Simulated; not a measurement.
All-electron atom: neutral flerovium in [Rn] 5f14 6d10 7s2 7p2 (a chosen configuration; the ground configuration is not known).

Calculated with a radial shooting solver on a logarithmic mesh with Libxc functionals: Dirac Kohn-Sham, PBEsol, spin-unpolarised, spherical densities, finite nucleus; open shells fill j = l - 1/2 first; Fermi nuclear charge, rms radius 6.1 fm (estimated from 0.836 A^(1/3) + 0.57 fm).

Energy parts (eV):
| part | energy |
|---|---|
| total | -1353358.23 |
| kinetic | 1972471.59 |
| electron-nucleus | -3785854.97 |
| Hartree | 479572.15 |
| exchange-correlation | -19546.99 |

Orbitals (lengths in bohr, moments of r in powers of bohr):
orbital,occ.,eigenvalue (eV),<r>,small-component weight
1s1/2,2,-200855.8,0.009490,2.15e-01
2s1/2,2,-41169.30,0.03887,5.35e-02
2p1/2,2,-40221.41,0.02993,5.44e-02
2p3/2,4,-28214.65,0.04369,4.03e-02
3s1/2,2,-11074.46,0.1034,1.88e-02
3p1/2,2,-10587.38,0.09525,1.90e-02
3p3/2,4,-7675.909,0.1198,1.48e-02
3d3/2,4,-6889.696,0.1020,1.47e-02
3d5/2,6,-6403.940,0.1086,1.38e-02
4s1/2,2,-3189.181,0.2219,7.37e-03
4p1/2,2,-2945.514,0.2170,7.32e-03
4p3/2,4,-2111.219,0.2616,5.71e-03
4d3/2,4,-1727.415,0.2527,5.47e-03
4d5/2,6,-1595.411,0.2644,5.15e-03
4f5/2,6,-1092.284,0.2434,4.80e-03
4f7/2,8,-1053.217,0.2488,4.66e-03
5s1/2,2,-840.5456,0.4378,2.82e-03
5p1/2,2,-729.7493,0.4436,2.72e-03
5p3/2,4,-487.5121,0.5303,2.06e-03
5d3/2,4,-324.9655,0.5584,1.82e-03
5d5/2,6,-291.1219,0.5838,1.69e-03
5f5/2,6,-98.3303,0.6668,1.26e-03
5f7/2,8,-90.9552,0.6826,1.21e-03
6s1/2,2,-158.0506,0.8861,8.64e-04
6p1/2,2,-116.9493,0.9397,7.69e-04
6p3/2,4,-64.3139,1.167,5.10e-04
6d3/2,4,-17.0725,1.497,3.08e-04
6d5/2,6,-12.7995,1.618,2.64e-04
7s1/2,2,-13.2242,2.212,1.38e-04
7p1/2,2,-4.9455,2.803,8.20e-05
7p3/2,0,-1.3509,4.372,3.03e-05

The highest occupied level is 7p1/2 at -4.945 eV. The electron density at the nucleus is 4.189e+07 e/bohr^3. Summed over all electrons, <r^2> = 83.45 bohr^2, which gives a Langevin (diamagnetic) susceptibility term of -66.1 x 10^-6 cm^3/mol. The density falls to 0.001 e/bohr^3 at r = 4.44 bohr.

Timing: the calculation behind this took 0.23 s (wall time) on one thread (processor not recorded).
